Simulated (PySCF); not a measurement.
## Working out the ionisation energy of Rn⁺

Rn⁺ [Xe] 4f14 5d10 6s2 6p5 (2P) → Rn²⁺ [Xe] 4f14 5d10 6s2 6p4 (3P). Computed with PySCF 2.14 in aug-cc-pVQZ-PP with ECP60MDF (7s7p5d3f2g, 92 functions), with a scalar-relativistic core potential. Frozen: 5s2 5p6 5d10. Energies in hartree (1 hartree = 27.21139 eV):

| part | Rn⁺ (lower) | Rn²⁺ (upper) |
| --- | --- | --- |
| UHF | -287.148509 | -286.456402 |
| MP2 opposite-spin | -0.093673 | -0.069764 |
| MP2 same-spin | -0.024684 | -0.018833 |

What does Hartree-Fock give?

(-286.456402) − (-287.148509) = 0.692107 hartree = 18.833 eV.

What do MP2 and SCS-MP2 (6/5 opposite-spin, 1/3 same-spin) give?

The opposite-spin parts differ by 0.651 eV and the same-spin parts by 0.159 eV. MP2: 18.833 + (0.651) + (0.159) = 19.643 eV. SCS-MP2: 18.833 + 1.2 × (0.651) + (0.159)/3 = 19.667 eV.

Reference: 18.99 ± 0.06 eV (theoretical estimate listed by NIST; NIST Atomic Spectra Database, ionization energies), between the lowest levels; spin-orbit coupling is absent from the calculation.

What remains against the reference includes basis incompleteness, the frozen core and correlation beyond second order.
